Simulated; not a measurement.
Reactions of ClH3SiZn (`Cl[SiH2][ZnH]`).

Isolated molecules relaxed with PBE0-D4/def2-TZVP; ΔE leaves out vibrations. CBS: MP2 limit from def2 TZ/QZ plus the TZ coupled-cluster correction, frozen cores. This one scheme is used for every species. Functionals use def2-TZVPP. B3LYP here is the variant with VWN-RPA as its local correlation; programs differ in this. Scalar relativity is left out up to krypton. One conformer a species, not always the lowest.

```
                                                                     reaction  CCSD(T)/CBS(def2) (kcal/mol)
`Cl[SiH2][ZnH]` + `C=CN(C)[SiH2]Cl` → `C=CN([SiH2]Cl)[SiH2]Cl` + `[CH3][ZnH]`                         -22.1
             `Cl[SiH2][ZnH]` + `CN[SiH2]F` → `CN([SiH2]F)[SiH2]Cl` + `[ZnH2]`                         -11.2
               `Cl[SiH2][ZnH]` + `BN[SiH3]` → `BN([SiH3])[SiH2]Cl` + `[ZnH2]`                          -8.2
          `Cl[SiH2][ZnH]` + `CCO[SiH2]C` → `C[CH2][ZnH]` + `C[SiH2]O[SiH2]Cl`                             ?
   `Cl[SiH2][ZnH]` + `S[Si](Cl)(Cl)Cl` → `Cl[SiH2]S[Si](Cl)(Cl)Cl` + `[ZnH2]`                         -11.0
        `Cl[SiH2][ZnH]` + `[SiH3]C1C=N1` → `[SiH3]C1N=[C]1[ZnH]` + `[SiH3]Cl`                             ?
                       `Cl[SiH2][ZnH]` + `C=CF` → `C=C(F)[SiH2]Cl` + `[ZnH2]`                             ?
                            `Cl[SiH2][ZnH]` + NH₃ → `[NH2][ZnH]` + `[SiH3]Cl`                          -0.7
                     `Cl[SiH2][ZnH]` + `CNCNC` → `CNC[SiH2]Cl` + `C[NH][ZnH]`                          -8.3
            `Cl[SiH2][ZnH]` + `COC[SiH2]F` → `F[SiH2]C[SiH2]Cl` + `C[O][ZnH]`                         -34.5
```

(1) Fill in the missing values. (Best estimate.)

Largest T1 diagnostic: 0.017, for `C[O][ZnH]`.

Results:

(1) The calculation gave: `Cl[SiH2][ZnH]` + `CCO[SiH2]C` → `C[CH2][ZnH]` + `C[SiH2]O[SiH2]Cl`: -37.9 kcal/mol; `Cl[SiH2][ZnH]` + `[SiH3]C1C=N1` → `[SiH3]C1N=[C]1[ZnH]` + `[SiH3]Cl`: -2.5 kcal/mol; `Cl[SiH2][ZnH]` + `C=CF` → `C=C(F)[SiH2]Cl` + `[ZnH2]`: +5.9 kcal/mol.

Wall times of runs on species here (3 to 15 atoms): PBE0-D4/def2-TZVPP single point (27 runs), 0.46 to 9 s each on 2 to 4 threads, plus one NVIDIA H100 GPU for 4 of the runs; PBE0-D4/def2-TZVP vibrational analysis (19 runs), 7.5 s to 5.6 min each on 2 to 4 threads, plus one NVIDIA H100 GPU for 2 of the runs. They ran on various AMD EPYC, Arm Neoverse and Intel Xeon processors (where recorded). Some hosts and some GPUs were shared, and the program was a development build.
